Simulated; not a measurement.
C2H3O (SMILES [CH]1CO1), doublet, at a GFN2-xTB geometry.

Here is a job for the program.
Input:
```yaml
crystal:
  periodic: [false, false, false]
  atoms:
    - {symbol: C, position_ang: [0.01087352, 0.76232142, -0.35451736]}
    - {symbol: O, position_ang: [0.03604346, 0.06301074, 0.80368470]}
    - {symbol: C, position_ang: [0.04678985, -0.68289431, -0.41305190]}
    - {symbol: H, position_ang: [-0.76746590, 1.46394712, -0.59035908]}
    - {symbol: H, position_ang: [-0.84981573, -1.26718433, -0.59441867]}
    - {symbol: H, position_ang: [0.98295372, -1.17741137, -0.63928419]}
basis:
  gaussian:
    orbitals: def2-SVP
magnetization: {spin_polarized: true, initial_magnetization: 1}
correlation: {method: ccsd_t}
```

Question: What does this run give for the MP2 correlation energy, SCF-reference <S^2>, total energy, T1 diagnostic, number of basis functions?

Answer: 
The MP2 correlation energy is -0.4298 Eh and the SCF-reference <S^2> comes out as 0.759. The total energy comes out as -152.5818 Eh, the T1 diagnostic is 0.020 and the number of basis functions is 57.
